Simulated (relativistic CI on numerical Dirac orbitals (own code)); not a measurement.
## Line list: Electric-dipole lines, Sg⁶⁰⁺

These numbers are calculated, not measured: Dirac-Coulomb-Breit CI, separate exchange-only KLI orbitals for each configuration, a model potential for QED, unscaled Slater integrals (own radial code, finite nucleus).

Configurations in the expansion (outside the closed core [Ar] 3d10): 4s2.4p6.4d10, 4s2.4p6.4d9.4f, 4s2.4p5.4d10.4f, 4s.4p6.4d10.4f, 4s2.4p6.4d9.5s, 4s2.4p6.4d9.5p, 4s2.4p6.4d9.5d, 4s2.4p5.4d10.5s, 4p6.4d10.4f2, 4p6.4d9.4f3, 4p5.4d10.4f3, 4p6.4d9.4f2.5s, 4p6.4d9.4f2.5p, 4p6.4d9.4f2.5d. Double excitations out of closed p, d and f shells are left out; levels of such configurations are missing from the list, as are those of other unlisted configurations, and high levels can miss mixing partners. These lack a partner that the ground configuration has and come out too high: 4s2.4p5.4d10.5s.

| λ vac (nm) | Lower | Upper | A (s⁻¹) | log gf | S velocity/length |
| --- | --- | --- | --- | --- | --- |
| 0.80062 | 4s2.4p6.4d10 1S_0 [1] | 4s2.4p5.4d10.5s 1P°_1 [47] | 2.22e+13 | -0.19 | 0.92 |
| 0.84890 | 4s2.4p6.4d10 1S_0 [1] | 4s2.4p6.4d9.5p 1P°_1 [42] | 2.12e+13 | -0.16 | 0.97 |
| 0.94061 | 4s2.4p6.4d10 1S_0 [1] | 4s2.4p6.4d9.5p 3D°_1 [37] | 1.58e+13 | -0.20 | 0.92 |
| 1.2869 | 4s2.4p6.4d9.4f 3F°_2 [15] | 4s2.4p5.4d10.4f 3F_2 [39] | 1.40e+13 | 0.24 | 0.94 |
| 1.2917 | 4s2.4p6.4d9.4f 3P°_2 [17] | 4s2.4p5.4d10.4f 3D_3 [43] | 1.26e+13 | 0.34 | 0.95 |
| 1.2952 | 4s2.4p6.4d9.4f 3H°_5 [18] | 4s2.4p5.4d10.4f 3G_4 [44] | 2.19e+13 | 0.70 | 0.95 |
| 1.2954 | 4s2.4p6.4d9.5s 3D_2 [35] | 4s2.4p5.4d10.5s 3P°_1 [75] | 3.11e+13 | 0.37 | 0.92 |
| 1.2964 | 4s2.4p6.4d9.4f 3H°_4 [14] | 4s2.4p5.4d10.4f 3G_3 [38] | 2.29e+13 | 0.61 | 0.95 |
| 1.2986 | 4s2.4p6.4d9.4f 3G°_3 [16] | 4s2.4p5.4d10.4f 3F_2 [39] | 1.11e+13 | 0.15 | 0.95 |
| 1.3045 | 4s2.4p6.4d9.4f 3G°_4 [20] | 4s2.4p5.4d10.4f 3G_4 [44] | 1.01e+13 | 0.37 | 0.97 |
| 1.3058 | 4s2.4p6.4d9.4f 3F°_3 [19] | 4s2.4p5.4d10.4f 3D_3 [43] | 1.30e+13 | 0.37 | 0.97 |
| 1.3083 | 4s2.4p6.4d9.4f 3G°_4 [20] | 4s2.4p5.4d10.4f 3D_3 [43] | 9.53e+12 | 0.23 | 0.95 |
| 1.3136 | 4s2.4p6.4d9.4f 3G°_3 [16] | 4s2.4p5.4d10.4f 3G_3 [38] | 9.49e+12 | 0.23 | 0.97 |
| 1.4682 | 4s2.4p5.4d10.4f 1F_3 [27] | 4s.4p6.4d10.4f 1F°_3 [65] | 9.37e+12 | 0.33 | 0.97 |
| 1.4699 | 4s2.4p5.4d10.4f 3G_5 [26] | 4s.4p6.4d10.4f 3F°_4 [64] | 1.55e+13 | 0.65 | 0.97 |
| 1.4702 | 4s2.4p5.4d10.4f 3G_4 [23] | 4s.4p6.4d10.4f 3F°_3 [57] | 1.61e+13 | 0.56 | 0.97 |
| 1.4799 | 4s2.4p5.4d10.4f 3F_3 [25] | 4s.4p6.4d10.4f 3F°_3 [57] | 6.87e+12 | 0.20 | 0.97 |
| 1.4805 | 4s2.4p5.4d10.4f 1D_2 [29] | 4s.4p6.4d10.4f 1F°_3 [65] | 8.56e+12 | 0.29 | 0.98 |
| 1.4895 | 4s2.4p5.4d10.4f 3F_4 [28] | 4s.4p6.4d10.4f 3F°_4 [64] | 7.22e+12 | 0.33 | 0.97 |
| 2.3692 | 4s2.4p6.4d10 1S_0 [1] | 4s2.4p6.4d9.4f 1P°_1 [21] | 1.25e+13 | 0.50 | 0.73 |
| 2.7091 | 4s2.4p6.4d9.4f 1D°_2 [9] | 4s2.4p5.4d10.4f 1D_2 [29] | 1.58e+12 | -0.06 | 0.86 |
| 2.7597 | 4s2.4p6.4d9.4f 3F°_4 [10] | 4s2.4p5.4d10.4f 3F_4 [28] | 1.29e+12 | 0.12 | 0.91 |
| 2.7721 | 4s2.4p6.4d9.4f 3H°_5 [4] | 4s2.4p5.4d10.4f 3G_4 [23] | 3.17e+12 | 0.52 | 0.89 |
| 2.7739 | 4s2.4p6.4d9.4f 3H°_6 [8] | 4s2.4p5.4d10.4f 3G_5 [26] | 3.06e+12 | 0.59 | 0.89 |
| 2.7749 | 4s2.4p6.4d9.4f 3D°_2 [5] | 4s2.4p5.4d10.4f 3D_2 [24] | 1.51e+12 | -0.06 | 0.91 |
| 2.7776 | 4s2.4p6.4d9.4f 3F°_3 [6] | 4s2.4p5.4d10.4f 3F_3 [25] | 1.14e+12 | -0.03 | 0.92 |
| 2.7777 | 4s2.4p6.4d9.4f 3G°_5 [11] | 4s2.4p5.4d10.4f 3F_4 [28] | 2.29e+12 | 0.38 | 0.89 |
| 2.7801 | 4s2.4p6.4d9.5s 3D_3 [30] | 4s2.4p5.4d10.5s 3P°_2 [46] | 4.27e+12 | 0.39 | 0.83 |
| 2.7833 | 4s2.4p6.4d9.4f 3G°_4 [7] | 4s2.4p5.4d10.4f 3F_3 [25] | 2.50e+12 | 0.31 | 0.89 |
| 2.7864 | 4s2.4p6.4d9.4f 3P°_1 [3] | 4s2.4p5.4d10.4f 3D_1 [22] | 1.68e+12 | -0.23 | 0.90 |
| 2.7936 | 4s2.4p6.4d9.4f 3F°_4 [10] | 4s2.4p5.4d10.4f 1F_3 [27] | 1.49e+12 | 0.09 | 0.89 |
| 2.8036 | 4s2.4p6.4d9.4f 3F°_3 [6] | 4s2.4p5.4d10.4f 3D_2 [24] | 1.77e+12 | 0.02 | 0.89 |
| 2.8194 | 4s2.4p6.4d9.4f 3D°_3 [12] | 4s2.4p5.4d10.4f 1F_3 [27] | 1.52e+12 | 0.10 | 0.92 |
| 2.9587 | 4s2.4p6.4d10 1S_0 [1] | 4s2.4p6.4d9.4f 3D°_1 [13] | 1.44e+12 | -0.25 | 0.68 |
| 3.0085 | 4s2.4p6.4d9.5p 3F°_3 [33] | 4s2.4p6.4d9.5d 3F_3 [55] | 2.46e+12 | 0.37 | 1.00 |
| 3.0119 | 4s2.4p6.4d9.5p 3P°_2 [32] | 4s2.4p6.4d9.5d 3D_2 [54] | 3.44e+12 | 0.37 | 1.00 |
| 3.0289 | 4s2.4p6.4d9.5p 3F°_2 [36] | 4s2.4p6.4d9.5d 3G_3 [66] | 4.33e+12 | 0.62 | 1.02 |
| 3.0350 | 4s2.4p6.4d9.5p 3F°_3 [33] | 4s2.4p6.4d9.5d 3G_4 [53] | 4.31e+12 | 0.73 | 1.02 |
| 3.3950 | 4s2.4p6.4d9.5s 3D_3 [30] | 4s2.4p6.4d9.5p 3D°_3 [45] | 1.67e+12 | 0.31 | 1.01 |
| 3.4410 | 4s2.4p6.4d9.5s 3D_2 [35] | 4s2.4p6.4d9.5p 3F°_3 [49] | 2.92e+12 | 0.56 | 1.01 |
| 3.4418 | 4s2.4p6.4d9.5s 3D_3 [30] | 4s2.4p6.4d9.5p 3F°_4 [40] | 2.93e+12 | 0.67 | 1.01 |
| 3.4547 | 4s2.4p6.4d9.5s 1D_2 [31] | 4s2.4p6.4d9.5p 1D°_2 [41] | 2.12e+12 | 0.28 | 1.00 |
| 6.2333 | 4s2.4p6.4d9.5p 3D°_3 [45] | 4s2.4p6.4d9.5d 3F_4 [62] | 5.27e+11 | 0.44 | 1.00 |
| 6.2376 | 4s2.4p6.4d9.5p 3F°_3 [49] | 4s2.4p6.4d9.5d 3G_4 [71] | 7.08e+11 | 0.57 | 1.00 |
| 6.2398 | 4s2.4p6.4d9.5p 3F°_4 [40] | 4s2.4p6.4d9.5d 3G_5 [59] | 7.07e+11 | 0.66 | 1.00 |

Terms are leading LS components. Brackets give the number of a level in order of energy, since labels repeat. The list gives strong lines, with weight on those to low levels, among the lowest 200 of 2548 levels, so that lines to higher ones, which can be the strongest, are missing. Levels whose partners in the same complex of configurations lie outside the list can be far off, and so can their lines. Rates are taken at the computed energies, electric ones in the length gauge. A velocity-to-length ratio far from 1 marks an uncertain rate.

At this charge energies of transitions that change n are usually good to better than 1 %, and those within a shell (Δn = 0) to a few per cent.

Q: From the table, what is the radiative lifetime of 4s2.4p5.4d10.4f 3D_3?

A: The listed rates from this level add up to about 3.51e+13 s⁻¹, 99 % of its decay; with all channels τ = 2.83e-14 s.

LS names give the leading component of a level, which can be under half, so a name can repeat, a term be missing and a line seem to break the LS rules.

Cost: the calculation behind this took 3.2 s on one thread of Arm Neoverse N1. The host was shared with other jobs.
